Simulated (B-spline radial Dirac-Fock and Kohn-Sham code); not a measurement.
Internal conversion coefficients of Fm at 80.4 keV

Z = 100 (fermium), transition energy 80.4 keV. These are calculated numbers from a radial atomic solver; the model is a Dirac-Hartree-Slater potential of the neutral atom with a Latter tail (no hole, which puts coefficients of high multipoles low close above an edge), finite nucleus with surface currents. The K shell is not open to conversion at this energy. Subshells that would emit electrons below 1 keV are left out.

```
subshell  electron energy (keV)        E1        E2     E4      E5        M1
      L1                  52.78    0.0755      1.68    441    4130      13.2
      L2                  53.61    0.0710      31.8  13000  141000      1.86
      L3                  59.51    0.0600      20.4   7000   77100    0.0532
      M1                  73.22    0.0184     0.559    231    2860      3.23
      M2                  73.62    0.0157      8.87   5550   79100     0.511
      M3                  75.01    0.0144      6.02   2540   31900    0.0147
      M4                  75.64   0.00179     0.102   1580   73100   0.00136
      M5                  75.91   0.00193    0.0468   1480   55500  0.000688
      N1                  78.47   0.00521     0.171   79.3    1060     0.915
      N2                  78.66   0.00428      2.53   1750   26600     0.145
      N3                  79.04   0.00394      1.73    769    9990   0.00417
      N4                  79.34  0.000547    0.0328    540   26000  0.000434
      N5                  79.41  0.000585    0.0144    506   19500  0.000216
      N6                  79.80  1.26e-05  0.000235  0.841     302  4.72e-06
      N7                  79.82  1.48e-05  0.000246   2.25     391  3.94e-06
   total                            0.278      75.3  36500  571000      20.3
```

Task: For a pure M1 transition, what fraction of decays emits a photon?

Result: 1/(1 + α) = 0.0469 with the total α = 20.3; the total includes the outer subshells that are not listed.
